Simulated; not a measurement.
Values are calculated unless marked as measured or tabulated.
Cf3+, configuration [Rn] 5f9. Code: a radial shooting solver on a logarithmic mesh with Libxc functionals. Model: Dirac Kohn-Sham, BLYP, spin-unpolarised, spherical densities, finite nucleus; open shells fill j = l - 1/2 first; Fermi nuclear charge, rms radius 5.84 fm (estimated from 0.836 A^(1/3) + 0.57 fm).

Unscreened Slater integrals over Kohn-Sham orbitals (cm^-1). Large and small components are both included.

integral,value
"F0(5f7/2,5f7/2)",174280
"F2(5f7/2,5f7/2)",86021
"F4(5f7/2,5f7/2)",55986
"F6(5f7/2,5f7/2)",41041
"F0(5f7/2,5f5/2)",176710
"F2(5f7/2,5f5/2)",87290
"F4(5f7/2,5f5/2)",56849
"G2(5f7/2,5f5/2)",87157
"G4(5f7/2,5f5/2)",56779
"G6(5f7/2,5f5/2)",41641
"F0(5f7/2,6p3/2)",134670
"F2(5f7/2,6p3/2)",58053
"G2(5f7/2,6p3/2)",36752
"G4(5f7/2,6p3/2)",27284
"F0(5f7/2,6p1/2)",150480
"G4(5f7/2,6p1/2)",37614
"F0(5f5/2,5f5/2)",179240
"F2(5f5/2,5f5/2)",88683
"F4(5f5/2,5f5/2)",57814
"F0(5f5/2,6p3/2)",135660
"F2(5f5/2,6p3/2)",57474
"G2(5f5/2,6p3/2)",35128
"G4(5f5/2,6p3/2)",26270
"F0(5f5/2,6p1/2)",151890
"G2(5f5/2,6p1/2)",50577
"F0(6p3/2,6p3/2)",118150
"F2(6p3/2,6p3/2)",64719
"F0(6p3/2,6p1/2)",126570
"G2(6p3/2,6p1/2)",63908
"F0(6p1/2,6p1/2)",138070

The calculation behind this needed 0.19 s on one thread (processor not recorded).
